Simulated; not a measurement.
Species: SrF$_{2}$ (charge 0, singlet). SMILES: [F][Sr][F]
Structure (B3LYP-D3(BJ)/def2-TZVP minimum search):
```xyz
3

Sr     0.2145    -0.1109    -0.1638
F     -0.6824     1.6736    -0.9291
F     -0.2233    -1.2053     1.6209
```

Quantity: vertical electron affinity (to the doublet state of charge -1; a negative value means that the extra electron is unbound and the number depends on the basis; each state is the SCF solution reached for its spin), in eV. Conventions: valence correlation only, UHF/UKS for unpaired electrons, spin-orbit terms neglected. Frozen are the shells of the preceding noble gas and the d and f shells that filled before the atom's block. The outer core of K, Ca and their heavier congeners is not correlated, a term that matters for these elements. Elements after Kr use the def2 effective core potentials (scalar-relativistic). Only the aug- sets hold the full diffuse shells that anions need, so the other rows hang on the basis. CBS marks a two-point X^-3 extrapolation of the correlation energy; Hartree-Fock from the larger set. [CCSD(T)-MP2]/basis is that difference in the basis named.

```tsv
level	program	vertical electron affinity (eV)
SVWN5/def2-TZVPD	unnamed code	0.82
PBE/def2-TZVPD	unnamed code	0.73
BHLYP/def2-TZVPD	unnamed code	0.65
wB97X-V/def2-TZVPD	unnamed code	0.58
B2PLYP/def2-TZVPD	unnamed code	0.60
MP2/def2-SVPD	unnamed code	0.47
MP2/def2-TZVPPD	unnamed code	0.47
MP2/CBS(def2-TZVPPD,def2-QZVPPD)	unnamed code	0.51
RI-MP2/def2-QZVPPD	unnamed code	0.51
RI-MP2/CBS(def2-TZVPPD,def2-QZVPPD)	unnamed code	0.51
CCSD(T)/def2-QZVPPD	unnamed code	0.54
RI-MP2/CBS(def2-TZVPPD,def2-QZVPPD)+[CCSD(T)-MP2]/def2-SVPD	unnamed code	0.55
RI-MP2/CBS(def2-TZVPPD,def2-QZVPPD)+[CCSD(T)-MP2]/def2-QZVPPD	unnamed code	0.55
CCSD(T)/CBS(def2-TZVPPD,def2-QZVPPD)	unnamed code	0.54
```
